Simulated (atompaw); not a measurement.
**Pseudopotential generation for potassium: PAW (atompaw), PBE, scalar-relativistic.**

Input for atompaw 4.2.0.5:

```
K 19
GGA-PBE scalarrelativistic loggrid 1500 logderivrange -5 5 251
4 4 0 0 0 0
4 0 1
4 1 0
0 0 0
c
c
v
v
c
v
v
2
3.00 2.55 2.15 2.40
n
n
y
0.35
y
0.7
n
custom rrkj vanderbiltortho besselshape
bessel
2.15
2.35
2.05
3.00
3.00
2.15
PWSCFOUT
UPFDX 0.0125d0 UPFXMIN -7.d0 UPFZMESH 19.d0
END
```

Command:

```bash
atompaw < K.input > K.log
```

Resulting log (summary file):

```
[... start of the log left out ...]
   Valence                  :     -112.93452947579831

 PAW parameters:
       lmax =            2
         rc =    3.0079984060674043
        irc =         1095
   rc_shape =    2.5580474503979858
    rc_vloc =    2.1578392333716163
    rc_core =    2.4170131337610767
   Vloc: truncated form - Vps(r)=A.sin(qr)/r for r<rc
   Projector type: RRKJ pseudization + Vanderbilt ortho.
   Bessel compensation charge shape zeroed at   2.5580E+00

 Number of basis functions     6
 No.   n  nodes  l      Energy         Cp coeff         Occ
  1    3    2    0   -0.2597672E+01 -0.7368245E+00  0.2000000E+01
  2    4    3    0   -0.1704459E+00 -0.6492837E+01  0.1000000E+01
  3    3    1    1   -0.1382771E+01 -0.2096476E+01  0.6000000E+01
  4    4    2    1   -0.5913518E-01 -0.9015145E+01  0.0000000E+00
  5  999    0    2    0.3500000E+00 -0.9820003E+00  0.0000000E+00
  6  999    1    2    0.7000000E+00 -0.3113362E-01  0.0000000E+00

 Eigenvalues of overlap operator (in the basis of projectors):
    1       -1.96528649E-02
    2        1.21415512E-02
    3        1.39337788E-01
    4        2.98308439E+00
    5        2.80118565E+01
    6        6.92005582E+01

The overlap operator has at least one negative eigenvalue!
It might be not positive definite...
Program is stopping.
This probably means that your projectors are too similar
or that your PAW basis is incomplete.
Advice: try to change your input parameters (f.i. : reference energies).
```

The run stopped because the overlap operator built from these waves and projectors is not positive definite.

The run took about 4.1 s on one core of a shared server CPU.
